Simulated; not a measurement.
Values are calculated unless marked as measured or tabulated.
U12+, 80 electrons, occupied as [Hg] (the NIST ground configuration).

Level of theory: scalar-relativistic Kohn-Sham, PBE, spin-polarised, spherical densities, point nucleus (a radial shooting solver on a logarithmic mesh with Libxc functionals).

Energy parts (eV):
part                       energy
total                  -760400.83
kinetic                 895718.35
electron-nucleus      -1911349.84
Hartree                 267891.95
exchange-correlation    -12661.29

Orbitals (lengths in bohr, moments of r in powers of bohr; <r^-3> diverges for s and p1/2; r(max) is where P^2 peaks):
| orbital | occ. | eigenvalue (eV) | r(max) | <r^2> | <r^-3> |
|---|---|---|---|---|---|
| 1s | 2 | -116297.2 | 0.008112 | 0.0002612 | - |
| 2s | 2 | -21895.22 | 0.04826 | 0.003904 | - |
| 2p | 6 | -18208.24 | 0.04127 | 0.003497 | 47540 |
| 3s | 2 | -5666.798 | 0.1366 | 0.02501 | - |
| 3p | 6 | -4643.846 | 0.1395 | 0.02685 | 11530 |
| 3d | 10 | -3759.841 | 0.1140 | 0.02236 | 1281 |
| 4s | 2 | -1580.762 | 0.3042 | 0.1154 | - |
| 4p | 6 | -1246.568 | 0.3253 | 0.1348 | 3036 |
| 4d | 10 | -911.3857 | 0.3283 | 0.1471 | 307.4 |
| 4f | 14 | -556.3587 | 0.2852 | 0.1463 | 68.75 |
| 5s | 2 | -490.1115 | 0.6312 | 0.4900 | - |
| 5p | 6 | -385.5544 | 0.7002 | 0.6157 | 736.0 |
| 5d | 10 | -274.4336 | 0.7859 | 0.8177 | 63.50 |
| 6s | 2 | -205.7754 | 1.263 | 1.879 | - |

The highest occupied level is 6s at -205.78 eV. For comparison, the ionisation energy in NIST's Atomic Spectra Database is 210 eV (theoretical). In exact Kohn-Sham theory the highest level is minus the ionisation energy; the functional's error, spin-orbit coupling or QED terms that a run lacks, the filling of open shells and the uncertainty of a tabulated value can all part the two. The density falls to 0.001 e/bohr^3 at r = 2.40 bohr.

Beside tabulated values, note that scalar-relativistic runs lack spin-orbit coupling.

Time and hardware: the calculation behind this took 0.42 s (wall time) on one thread (processor not recorded).
